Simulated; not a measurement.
All-electron atom: Th83+ in [He] 2s2 2p3. Calculated with a radial shooting solver on a logarithmic mesh with Libxc functionals: non-relativistic Kohn-Sham, PBE, spin-polarised, spherical densities, point nucleus; open shells are filled with parallel spins first (spin-orbit coupling, left out, can overturn this in heavy ions); relativity is left out, which matters for an element this heavy.

Normalised radial functions P(r) = r R(r), r in bohr:

```
   r/bohr * 1s down, o 2s up, + 2p up (the largest magnitude, 6.94, reaches the edge; | marks zero, & curves that meet)
 0.001598                             +  o     *
 0.002131                             +   o       *
  0.00282                             +    o        *
 0.003761                             |+    o           *
 0.005016                             |+     o             *
  0.00669                             | +     o               *
 0.008923                             |  +    o                 *
   0.0119                             |    + o                   *
  0.01587                             |    o +                 *
  0.02117                             |o        +          *
  0.02824                        o    |            + *
  0.03766                  o          |        *     +
  0.05023              o              |   *           +
  0.06646             o               |*            +
  0.08864                 o           *        +
   0.1182                       o     *    +
   0.1577                           o * +
   0.2103                             &
```

1s down: eigenvalue -105404 eV, 0 radial nodes, <r> = 0.0168 bohr, 90 % of the charge inside 0.0298 bohr. 2s up: eigenvalue -25037 eV, 1 radial node at r = 0.0224 bohr, <r> = 0.0685 bohr, 90 % of the charge inside 0.104 bohr. 2p up: eigenvalue -24729 eV, 0 radial nodes, <r> = 0.0575 bohr, 90 % of the charge inside 0.0922 bohr.

The calculation behind this took 0.05 s (wall time) on one thread (processor not recorded).
